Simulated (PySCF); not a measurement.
A PySCF script (with the pyscf-properties extension) for the NMR shieldings of SMILES C(CNC)[NH][GeH2][CH3], C₄H₁₄GeN₂, on a GFN2-xTB geometry:

```python
import basis_set_exchange as bse
import numpy as np
from pyscf import gto, dft
from pyscf.prop import nmr

atoms = """
C    -3.578882   -0.632814   -0.531864
N    -2.578198    0.099732    0.214878
C    -1.268829    0.057401   -0.402248
C    -0.270772    0.910326    0.383288
N     1.082367    0.849000   -0.123321
Ge    2.184145   -0.567073    0.184896
C     3.962489   -0.021350   -0.447377
H    -3.695473   -0.284465   -1.570438
H    -3.292480   -1.684561   -0.556827
H    -4.537516   -0.544361   -0.023969
H    -2.870220    1.067898    0.319316
H    -1.284700    0.395106   -1.457184
H    -0.925945   -0.984007   -0.391889
H    -0.258409    0.564461    1.418967
H    -0.605953    1.955019    0.377226
H     1.127402    1.224937   -1.061725
H     2.107148   -0.777976    1.670438
H     1.765725   -1.878172   -0.465605
H     4.720466   -0.746620   -0.165972
H     3.977604    0.074608   -1.530421
H     4.231112    0.939854   -0.017512
"""
names = dict.fromkeys(["C", "N", "Ge", "H"], "pcSseg-1")
basis = {el: gto.basis.parse(bse.get_basis(n, elements=[el], fmt="nwchem")) for el, n in names.items()}
mol = gto.M(atom=atoms, basis=basis, charge=0, verbose=0)
mf = dft.RKS(mol, xc="PBE0")
mf.grids.level = 2
mf.grids.alignment = dft.numint.BLKSIZE   # the property module wants whole blocks of grid points
mf.conv_tol = 1e-9
mf.kernel()

calc = nmr.RKS(mf)   # GIAO
C = mf.mo_coeff
Co = C[:, mf.mo_occ > 0]
resp = mf.gen_response(singlet=True, hermi=2)
def vind(x):   # induced exchange potential for any number of trial vectors
    d = np.einsum("pi,xij,qj->xpq", C, 2 * x.reshape(-1, C.shape[1], Co.shape[1]), Co, optimize=True)
    return np.einsum("xpq,pi,qj->xij", resp(d - d.transpose(0, 2, 1)), C, Co, optimize=True).ravel()
mo1, _ = nmr.rhf.solve_mo1(calc, with_cphf=vind)
sigma = calc.kernel(mo1)
for i, s in enumerate(sigma):   # ppm
    print("%2d %-2s %9.2f" % (i, mol.atom_pure_symbol(i), np.trace(s) / 3))
```

Question: What are the results?

Answer: 
```
 0 C     146.70
 1 N     223.33
 2 C     123.98
 3 C     134.43
 4 N     240.40
 5 Ge   1399.52
 6 C     191.09
 7 H      29.22
 8 H      29.24
 9 H      28.82
10 H      32.17
11 H      29.31
12 H      28.99
13 H      28.70
14 H      28.64
15 H      32.10
16 H      27.34
17 H      26.57
18 H      31.52
19 H      31.32
20 H      31.26
```

These numbers come from an equivalent density-fitted implementation of the same equations, which agrees with the script to about 0.01 ppm for H and up to a few tenths of a ppm for heavy atoms, so last digits may differ.

Relativistic effects, spin–orbit coupling among them, are left out; they matter for Ge and for the light atoms bonded to it.

Size and cost of the density-fitted run: 213 basis functions, 95 s wall time on 1 thread of an Arm Neoverse N1, shared host; peak memory 0.91 GiB.
